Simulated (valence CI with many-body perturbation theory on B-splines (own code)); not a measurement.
**A CI+MBPT run for At XLVII**

Computed by configuration interaction combined with many-body perturbation theory (CI+MBPT): three valence electrons over a frozen Dirac-Fock core [Kr], a basis of 7 s, 7 p, 8 d, 6 f, 4 g, 1 h functions for each j, with the one-electron correlation potential Σ1 (screened to all orders), the two-electron term Σ2, the three-electron term Σ3, Breit, model QED; selected single and double excitations, second order for the rest, scaled by the run's own slope (own B-spline code, finite nucleus).

Command, and the settings that its task file holds:

```sh
python run_cv.py task.json out
```

```
atom At  Z=85  mass_number=210  rms_radius_fm=5.5391
core [Kr]
valence 4d3
avg = 1
basis = M
beyond = 1
breit = 1
cap = 32000
capref = 2200
cscale = 1
de = 0.0
dress = 0
eps = 2e-08
extrap = 1
h = 0.27
hh = 1
l2 = 3
lcore = 6
maxit = 60
n2 = 5
natural = 1
nlev = 190
nno = [4, 4, 5, 4, 3, 1]
nroot = 40
nsp = [3, 3, 3, 2, 1, 0]
pt2 = 1
qed = 1
rpa = 1
s1 = 1
s2 = 1
s3 = 1
screen = 1
tol = 2e-05
whole = 1
```

It took 33 s on 1 thread of Intel(R) Xeon(R) Processor @ 2.30GHz, on a shared host.

Log. The first blocks belong to the next ion, which gives the ionisation energy. Fields: 2J, parity (1 odd), roots, reference size, generating configurations, candidates as configurations/state functions, variational space P, stored matrix elements, Davidson steps; e2 is the range of second-order energies in hartree. The first line gives the box (bohr), its intervals, the orbitals and the steps of their self-consistent field. Window is the range of levels sought, series limit the energy at which the first omitted orbital would enter, core excitation an estimate of the first excitation out of the core, left out the lowest levels not solved, and shifts from estimates the range by which levels moved from their first estimate, all in cm⁻¹.

```
rmax 3.2 intervals 57 orbitals 59 references ['4d3', '4d2 4f', '4d 4f2', '4d2 5s', '4f3'] scf 3 t 0.9
2J=4 par=0 roots 2 ref 43 generators 2 cand 639/639 P 553/553 nnz 0 it 0
2J=4 par=0 roots 2 ref 43 generators 5 cand 129/129 P 615/615 nnz 0 it 0
   second order: generators 8 cand 67/67 e2 -0.00000 -0.00000
2J=0 par=0 roots 2 ref 13 generators 4 cand 207/207 P 208/208 nnz 0 it 0
2J=0 par=0 roots 2 ref 13 generators 4 cand 12/12 P 219/219 nnz 0 it 0
   second order: generators 6 cand 1/1 e2 -0.00000 -0.00000
2J=6 par=0 roots 2 ref 39 generators 2 cand 608/608 P 346/346 nnz 0 it 0
2J=6 par=0 roots 2 ref 39 generators 3 cand 301/301 P 415/415 nnz 0 it 0
   second order: generators 6 cand 232/232 e2 -0.00000 -0.00000
reference levels 1574, estimated 100, window 2577150 1/cm; series limit 12401978, core excitation 1610719
2J=3 par=0 roots 5 ref 118 generators 7 cand 2274/5693 P 1292/3412 nnz 3e+06 it 4
2J=3 par=0 roots 5 ref 118 generators 10 cand 1946/4872 P 1537/4075 nnz 3.9e+06 it 4
   second order: generators 10 cand 1701/4209 e2 -0.00001 -0.00000
2J=5 par=0 roots 5 ref 142 generators 4 cand 1739/5169 P 1287/3981 nnz 4.2e+06 it 4
2J=5 par=0 roots 5 ref 142 generators 8 cand 2059/6368 P 1564/4834 nnz 5.6e+06 it 4
   second order: generators 9 cand 1782/5515 e2 -0.00001 -0.00000
2J=7 par=0 roots 3 ref 136 generators 2 cand 857/2409 P 1194/3676 nnz 3.7e+06 it 3
2J=7 par=0 roots 3 ref 136 generators 6 cand 2095/6906 P 1454/4507 nnz 5.2e+06 it 5
   second order: generators 7 cand 1835/6075 e2 -0.00001 -0.00000
2J=9 par=0 roots 3 ref 116 generators 3 cand 702/1844 P 1094/3214 nnz 3e+06 it 4
2J=9 par=0 roots 3 ref 116 generators 8 cand 1986/6160 P 1287/3833 nnz 4e+06 it 4
   second order: generators 9 cand 1793/5541 e2 -0.00001 -0.00000
2J=1 par=0 roots 2 ref 67 generators 2 cand 674/1051 P 1074/1752 nnz 0 it 4
2J=1 par=0 roots 2 ref 67 generators 6 cand 1753/2858 P 1316/2162 nnz 0 it 4
   second order: generators 7 cand 1511/2448 e2 -0.00000 -0.00000
2J=11 par=0 roots 1 ref 80 generators 1 cand 700/1666 P 770/2023 nnz 0 it 4
2J=11 par=0 roots 1 ref 80 generators 3 cand 1888/5260 P 970/2565 nnz 1.9e+06 it 4
   second order: generators 4 cand 1688/4718 e2 -0.00001 -0.00001
2J=7 par=1 roots 9 ref 150 generators 6 cand 2617/7954 P 1893/6400 nnz 7.1e+06 it 4
...
2J=11 par=1 roots 6 ref 95 generators 5 cand 920/2341 P 2201/6237 nnz 6.9e+06 it 5
   second order: generators 7 cand 461/1067 e2 -0.00000 -0.00000
2J=13 par=1 roots 3 ref 59 generators 4 cand 1027/2471 P 1446/3472 nnz 2.3e+06 it 3
2J=13 par=1 roots 3 ref 59 generators 4 cand 649/1557 P 1731/4221 nnz 3.3e+06 it 3
   second order: generators 7 cand 1069/2996 e2 -0.00000 -0.00000
2J=15 par=1 roots 2 ref 34 generators 2 cand 431/968 P 881/1833 nnz 0 it 3
2J=15 par=1 roots 2 ref 34 generators 2 cand 250/556 P 1024/2145 nnz 0 it 3
   second order: generators 6 cand 1054/2569 e2 -0.00000 -0.00000
left out: unestimated 4460252, estimated 2739848, shifts from estimates -17 to 14
operators 2.7
```

The Davidson iterations converged.

The last digits are not significant, and no measured levels were compared; by estimate large intervals hold to a few tenths of a per cent, small ones and those within an open d or f shell to about a per cent. The list stops below the first excitations out of the core.

| Item | Value |
| --- | --- |
| Valence energy | -276.738 hartree |
| Ionisation energy | 2440.5 eV (NIST: 2439 ± 4 eV (theoretical)) |
| Reference configurations for the orbitals | 4d3, 4d2 4f, 4d 4f2, 4d2 5s, 4f3 |
| Radial orbitals | 59 |
| Box radius | 3.177 bohr |
| Largest variational space | 8965 |
| Lowest levels | (4d3/2^3) J=3/2 0.000, (4d3/2^2 4d5/2) J=5/2 [a] 34.732, (4d3/2^2 4d5/2) J=3/2 37.430, (4d3/2^2 4d5/2) J=7/2 39.768, (4d3/2^2 4d5/2) J=9/2 39.819, (4d3/2^2 4d5/2) J=1/2 40.037, (4d3/2^2 4d5/2) J=5/2 [b] 50.901, (4d3/2 4d5/2^2) J=7/2 [a] 73.720, (4d3/2 4d5/2^2) J=9/2 76.160, (4d3/2 4d5/2^2) J=3/2 [a] 78.129, (4d3/2 4d5/2^2) J=1/2 79.573, (4d3/2 4d5/2^2) J=5/2 [a] 79.954, (4d3/2 4d5/2^2) J=11/2 80.722, (4d3/2 4d5/2^2) J=5/2 [b] 84.406 eV |

Levels are named by their leading jj configuration (3d3/2^4 stands for four electrons in 3d with j = 3/2), which in mixed levels can hold well under half, so a name can repeat and another be missing. Letters in brackets count levels of one name in rising energy.
